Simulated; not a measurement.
Program: an electronic-structure code. Geometries: PBE0-D4/def2-TZVP. ΔE: electronic, gas phase. CCSD(T)/CBS is the MP2 limit (def2-TZVPP, def2-QZVPP) plus CCSD(T) − MP2 in def2-TZVPP, frozen cores. DFT in def2-TZVPP. B3LYP here is the variant with VWN-RPA as its local correlation; programs differ in this. One conformer a species, not always the lowest.

Reaction (isomerisation): `CB/C=C/[SiH3]` → `C=C([SiH3])BC`

```
             level  ΔE (kJ/mol)  difference from CCSD(T)/CBS
            PBE-D4         -5.3                          0.9
         r2SCAN-D4         -5.3                          0.9
           PBE0-D4         -6.3                         -0.1
          B3LYP-D4         -5.4                          0.8
           ωB97X-V         -6.6                         -0.4
           ωB97M-V         -7.1                         -0.9
            B2PLYP         -4.0                          2.2
               PBE         -2.9                          3.3
            r2SCAN         -4.7                          1.5
              PBE0         -4.3                          1.9
             B3LYP         -1.6                          4.6
     HF/def2-TZVPP         -3.8                          2.4
    MP2/def2-TZVPP         -8.1                         -1.9
SCS-MP2/def2-TZVPP         -6.7                         -0.5
   CCSD/def2-TZVPP         -5.7                          0.5
CCSD(T)/def2-TZVPP         -6.4                         -0.2
     HF/def2-QZVPP         -3.7                          2.5
    MP2/def2-QZVPP         -7.9                         -1.7
SCS-MP2/def2-QZVPP         -6.5                         -0.3
      HF/CBS(def2)         -3.7                          2.5
     MP2/CBS(def2)         -7.9                         -1.7
    CCSD/CBS(def2)         -5.6                          0.6
       CCSD(T)/CBS         -6.2                            0
```

Largest T1 diagnostic among the species: 0.011.

The D4 term adds −3.8 kJ/mol with B3LYP and −2.1 kJ/mol with PBE0; it sums over pairs of atoms, weighted by their polarisabilities, and B3LYP, whose exchange is more repulsive, gets the larger term.

CCSD(T)/CBS has its own doubt, a few kJ/mol and more with outer-core shells, so smaller differences from it don't rank the levels.

Wall times of runs on species here (14 atoms): PBE-D4/def2-TZVPP single point (2 runs), 4.2 to 5.5 s each; r2SCAN-D4/def2-TZVPP single point (2 runs), 8 to 9.5 s each; B3LYP-D4/def2-TZVPP single point (2 runs), 10 to 11 s each; wB97M-V/def2-TZVPP single point (2 runs), 20 to 23 s each; PBE0-D4/def2-TZVP relaxation (2 runs), 48 to 59 s each; CCSD(T)/def2-TZVPP single point (2 runs), 4.6 to 6 min each. They ran on 4 threads of Arm Neoverse N1 or Arm Neoverse V1. The hosts were shared, and the program was a development build.
